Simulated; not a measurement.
Lr94+, 9 electrons, occupied as [He] 2s2 2p5. All-electron calculation, scalar-relativistic Kohn-Sham, PBEsol, spin-polarised, spherical densities, finite nucleus; open shells are filled with parallel spins first (spin-orbit coupling, left out, can overturn this in heavy ions); Fermi nuclear charge, rms radius 5.95 fm (estimated from 0.836 A^(1/3) + 0.57 fm). Program: a radial shooting solver on a logarithmic mesh with Libxc functionals.

Normalised radial functions P(r) = r R(r), r in bohr:

| r | 1s down | 2s up | 2p up |
|---|---|---|---|
| 0.0008493 | 3.7482 | 1.5251 | 0.0484 |
| 0.001021 | 4.1669 | 1.6860 | 0.0644 |
| 0.001227 | 4.6144 | 1.8540 | 0.0857 |
| 0.001475 | 5.0868 | 2.0259 | 0.1138 |
| 0.001787 | 5.5993 | 2.2040 | 0.1530 |
| 0.002148 | 6.0992 | 2.3662 | 0.2028 |
| 0.002582 | 6.5934 | 2.5104 | 0.2682 |
| 0.003104 | 7.0634 | 2.6238 | 0.3539 |
| 0.003731 | 7.4853 | 2.6902 | 0.4652 |
| 0.004485 | 7.8300 | 2.6896 | 0.6089 |
| 0.00539 | 8.0640 | 2.5990 | 0.7923 |
| 0.006479 | 8.1511 | 2.3927 | 1.0235 |
| 0.007788 | 8.0562 | 2.0454 | 1.3098 |
| 0.009362 | 7.7506 | 1.5352 | 1.6571 |
| 0.01125 | 7.2191 | 0.8503 | 2.0665 |
| 0.01353 | 6.4677 | -0.0043 | 2.5320 |
| 0.01639 | 5.4862 | -1.0428 | 3.0582 |
| 0.0197 | 4.4235 | -2.1109 | 3.5668 |
| 0.02368 | 3.3327 | -3.1467 | 4.0278 |
| 0.02846 | 2.3145 | -4.0181 | 4.3740 |
| 0.03421 | 1.4576 | -4.5846 | 4.5310 |
| 0.04113 | 0.8162 | -4.7330 | 4.4340 |
| 0.04943 | 0.3969 | -4.4203 | 4.0519 |
| 0.05942 | 0.1629 | -3.7062 | 3.4099 |
| 0.07142 | 0.0545 | -2.7528 | 2.5989 |
| 0.08585 | 0.0143 | -1.7781 | 1.7582 |
| 0.1032 | 0.0028 | -0.9754 | 1.0306 |
| 0.124 | 0.0004 | -0.4410 | 0.5085 |
| 0.1491 | 0.0000 | -0.1584 | 0.2038 |

1s down: eigenvalue -164943 eV, 0 radial nodes, <r> = 0.0114 bohr, 90 % of the charge inside 0.0214 bohr. 2s up: eigenvalue -40574 eV, 1 radial node at r = 0.0135 bohr, <r> = 0.0472 bohr, 90 % of the charge inside 0.0740 bohr. 2p up: eigenvalue -34353 eV, 0 radial nodes, <r> = 0.0453 bohr, 90 % of the charge inside 0.0741 bohr.

Time and hardware: the run behind this took 0.07 s on one thread (processor not recorded).
